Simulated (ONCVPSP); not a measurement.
What the settings do to the ONCV potential of Fm (Z = 100)

Base potential:

- Element: fermium
- Generator: ONCVPSP 4.0.1
- Type: optimised norm-conserving Vanderbilt (ONCV)
- Functional: LDA (Perdew-Zunger)
- Relativity: scalar-relativistic
- Frozen core: [Xe] 4f14 5d10 6s2
- Valence charge: 20
- Reference configuration: 5f12 6p6 7s0.5 (charge +1.5)
- Partial waves: 7s: rc 2.75 bohr, ncon 4, nbas 8, qcut 1.8 1/bohr, 2 projectors, debl 4 Ha; 6p: rc 1.95 bohr, ncon 5, nbas 9, qcut 5.4 1/bohr, 2 projectors, debl 0.4 Ha; d scattering state at 0.21 Ha: rc 2.85 bohr, ncon 4, nbas 8, qcut 2.8 1/bohr, 2 projectors, debl 3.4 Ha; 5f: rc 1.25 bohr, ncon 4, nbas 9, qcut 11.7 1/bohr, 1 projector
- Local potential: polynomial inside 1.20 bohr (lpopt 2, dvloc0 6 Ha)
- Core correction: none

In the p channel the program set the typed energies aside and used -1.320, 0.250 Ha. In the d channel the program set the typed energies aside and used 0.050, 3.450 Ha.

Cutoffs, loose and tight: the cutoffs (Ha) at which the residual kinetic energy of the hardest occupied pseudo-wave falls to 1 and 0.1 mHa per electron. They do not see the model core or the augmentation charge, which bear on the density cutoff. Test errors are all-electron minus pseudo excitation energies from the reference, over the configurations 5f12 6p6 7s2; 5f12 6p6 7s1; 5f12 6p6 7s0; 5f13 6p6 7s0. A dash means not determined; rows that change the core or the reference have their own tests.

1 further variants are left out, since the program set their typed debl aside.

A true bound ghost makes a file unfit for plane-wave use even where its test errors are small: the radial tests pick states by their node count and pass the ghost by.

```csv
change,outcome,"cutoff, loose","cutoff, tight",bound ghosts,GHOST(+) flags above zero,largest test error (meV)
base,"generated, projector energies reset by the program",62 Ha,78 Ha,none,s,-117
"p: ncon 4, nbas 8","generated, projector energies reset by the program",62 Ha,78 Ha,none,s,-111
reference 5f12 6p6 7s2,"generated, projector energies reset by the program",62 Ha,78 Ha,none,"s, d",-29 over the solved tests; 1 of 4 tests not solved or not reliable
"f: rc 0.92; local potential polynomial inside 0.92 bohr (lpopt 2, dvloc0 6 Ha)","generated, projector energies reset by the program",259 Ha,407 Ha,s,"s, p, d",-116
```

Q: What comes out with this change to the base: core [Xe] 4f14 5d10, valence charge 22; reference 5f12 6s2 6p6 7s2; waves now 6s+7s: rc 2.05 bohr, ncon 4, nbas 7, qcut 5.7 1/bohr, 2 projectors; 6p: rc 1.60 bohr, ncon 3, nbas 6, qcut 5.8 1/bohr, 2 projectors, debl 1.3 Ha; d scattering state at 0.16 Ha: rc 1.70 bohr, ncon 4, nbas 7, qcut 5 1/bohr, 2 projectors, debl 0.8 Ha; 5f: rc 1.15 bohr, ncon 4, nbas 9, qcut 15.3 1/bohr, 2 projectors, debl 0.3 Ha; local potential polynomial inside 1.15 bohr (lpopt 3, dvloc0 0 Ha)?

A: outcome: generated, projector energies reset by the program; cutoff, loose: 85 Ha; cutoff, tight: 96 Ha; bound ghosts: s; GHOST(+) flags above zero: p; largest test error (meV): +50.

Time and hardware: 5 timed runs behind this took 6.4 to 8.7 s of wall time each (median 7.2 s), on one thread (processor not recorded).
